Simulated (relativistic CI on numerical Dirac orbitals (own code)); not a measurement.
# One change at a time: No XXXIV

Base calculation: Dirac-Coulomb-Breit CI, separate exchange-only KLI orbitals for each configuration, model QED (radiative potential, 1s self-energy scaled to tabulated hydrogen-like ionisation energies), unscaled Slater integrals.

Configuration list (outside the closed core [Kr] 4d10 4f14): 5s²5p⁶5d, 5s²5p⁶5f, 5s²5p⁵5d², 5s²5p⁶5g, 5s²5p⁶6s, 5s5p⁶5d², 5s²5p⁵5d5f, 5s²5p⁶6p, 5s²5p⁵5d5g, 5s5p⁶5d5f, 5s²5p⁶6d, 5s²5p⁵5d6s, 5s5p⁶5d5g, 5s²5p⁶6f, 5s²5p⁵5d6p, 5s²5p⁶7s, 5s²5p⁶7p, 5s²5p⁶6g, 5s5p⁶5f6s, 5p⁶5d³, 5p⁵5d⁴, 5p⁵5d³5f, 5p⁶5d5f², 5p⁶5f³, 5p⁵5d²5f², 5p⁶5f²5g, 5p⁶5f²6s, 5p⁵5d5f³, 5s5p⁶5f², 5s5p⁵5f³. Double excitations out of closed p, d and f shells are left out; levels of such configurations are missing from the list, as are those of other unlisted configurations, and high levels can miss mixing partners. These lack a partner that the ground configuration has and come out too high: 5s²5p⁵5d5g, 5s²5p⁵5d6s, 5s²5p⁵5d6p, 5s²5p⁶6p, 5s²5p⁶6d.

The lowest level and the first level of each name with at least 55 % of one term (blank where a level has no safe partner in the second run):

```
            Level  Base (cm⁻¹)  Shift (cm⁻¹)
   5s²5p⁶5d ²D3/2            0             0
   5s²5p⁶5d ²D5/2       185221       -185221
 5s²5p⁵5d² ⁴D°1/2      1057420       -108572
 5s²5p⁵5d² ⁴G°9/2      1237947       -261070
5s²5p⁵5d² ²H°11/2      1263704              
 5s²5p⁵5d² ²G°9/2      1312626              
 5s²5p⁵5d² ²F°5/2      1360100              
5s²5p⁵5d² ⁴G°11/2      1422666              
 5s²5p⁵5d² ²P°1/2      1432059       -405329
  5s²5p⁶5f ²F°5/2      1638035       -188935
  5s²5p⁶5f ²F°7/2      1658979       -209879
   5s²5p⁶6s ²S1/2      1901874              
  5s²5p⁶6p ²P°1/2      2244934              
 5s²5p⁵5d5f ⁴G5/2      2544641       -261953
 5s²5p⁵5d5f ⁴D1/2      2611974       -281718
```

At this charge energies of transitions that change n are usually good to better than 1 %, and those within a shell (Δn = 0) to a few per cent.

Problem. One thing was changed in a second run, which moved the levels as shown. Which?
A. non-relativistic limit
B. QED terms removed
C. valence Slater integrals scaled by 0.9
D. configuration mixing switched off
E. Breit term removed

Solution. A. Non-relativistic limit. Without relativity the fine structure collapses and s electrons lose their extra binding.

LS names give the leading component of a level, which can be under half, so a name can repeat, a term be missing and a line seem to break the LS rules.

Run times: of two timed runs behind this, the shorter took 19 s of wall time and the longer 24 s, on one thread of Arm Neoverse N1. The hosts were shared, so the times are rough.
